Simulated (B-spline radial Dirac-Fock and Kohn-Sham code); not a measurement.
## Ionisation of each subshell: Am⁶⁺

System: the Am⁶⁺ ion, [Rn] 5f3; nuclear rms radius 5.9048 fm (A = 243).

Calculated with a radial atomic solver, using Dirac-Fock (average of configuration) total-energy differences with a finite nucleus, the Breit interaction including its frequency dependence, and self-energy and vacuum-polarisation corrections. No correlation. Energies are counted from the vacuum level.

All terms are in eV, carry their sign (relaxation lowers the binding energy) and add up to the binding energy; ⟨r⟩ is the mean radius of the orbital in the initial state.

| subshell | −ε (Koopmans) | relaxation | Breit | QED | binding energy | ⟨r⟩ (bohr) |
| --- | --- | --- | --- | --- | --- | --- |
| K (1s) | 125990.7 | -105.19 | -537.14 | -287.45 | 125060.9 | 0.013 |
| L1 (2s) | 24084.2 | -61.90 | -67.74 | -48.55 | 23906.0 | 0.054 |
| L2 (2p1/2) | 23227.7 | -67.99 | -112.18 | -4.54 | 23043.0 | 0.043 |
| L3 (2p3/2) | 18728.7 | -61.23 | -58.34 | -6.49 | 18602.7 | 0.054 |
| M1 (3s) | 6293.5 | -34.08 | -13.53 | -11.39 | 6234.5 | 0.140 |
| M2 (3p1/2) | 5903.7 | -35.78 | -22.83 | -1.40 | 5843.7 | 0.131 |
| M3 (3p3/2) | 4848.1 | -32.07 | -11.04 | -1.75 | 4803.2 | 0.150 |
| M4 (3d3/2) | 4238.3 | -35.92 | -9.88 | 0.79 | 4193.3 | 0.130 |
| M5 (3d5/2) | 4029.6 | -34.72 | -6.51 | 0.28 | 3988.7 | 0.135 |
| N1 (4s) | 1742.7 | -14.88 | -3.12 | -3.05 | 1721.7 | 0.304 |
| N2 (4p1/2) | 1564.0 | -15.08 | -5.41 | -0.29 | 1543.2 | 0.302 |
| N3 (4p3/2) | 1280.8 | -13.18 | -2.21 | -0.40 | 1265.0 | 0.337 |
| N4 (4d3/2) | 996.5 | -13.53 | -1.65 | 0.25 | 981.6 | 0.333 |
| N5 (4d5/2) | 944.7 | -12.98 | -0.83 | 0.12 | 931.0 | 0.344 |
| N6 (4f5/2) | 569.8 | -13.94 | -0.01 | 0.23 | 556.1 | 0.331 |
| N7 (4f7/2) | 556.1 | -13.65 | 0.35 | 0.18 | 543.0 | 0.336 |
| O1 (5s) | 471.4 | -5.15 | -0.68 | -0.76 | 464.8 | 0.629 |
| O2 (5p1/2) | 397.4 | -4.92 | -1.17 | -0.04 | 391.3 | 0.651 |
| O3 (5p3/2) | 327.6 | -4.08 | -0.38 | -0.07 | 323.1 | 0.725 |
| O4 (5d3/2) | 215.0 | -3.53 | -0.19 | 0.08 | 211.4 | 0.800 |
| O5 (5d5/2) | 204.2 | -3.30 | -0.02 | 0.05 | 200.9 | 0.825 |
| O6,7 (5f) | 86.57 | -1.81 | 0.14 | 0.04 | 84.95 | 1.101 |
| P1 (6s) | 135.4 | -0.83 | -0.14 | -0.17 | 134.3 | 1.327 |
| P2 (6p1/2) | 109.1 | -0.75 | -0.23 | 0.00 | 108.1 | 1.429 |
| P3 (6p3/2) | 94.02 | -0.53 | -0.06 | -0.01 | 93.42 | 1.594 |

For the deepest level, K (1s), the Breit terms make up -0.429 % of the binding energy, QED -0.230 % and orbital relaxation -0.084 %.

Spin-orbit splittings: 2p 4440.3 eV, 3p 1040.4 eV, 3d 204.6 eV, 4p 278.2 eV, 4d 50.62 eV, 4f 13.09 eV, 5p 68.26 eV, 5d 10.48 eV.

Going to the tabulated ground configuration of the next ion removes an electron from P3 (6p3/2), computed at 93.42 eV. NIST lists 95 ± 5 eV as the ionisation energy of this species (theoretical), +1.58 eV from the computed value, within the stated uncertainty.
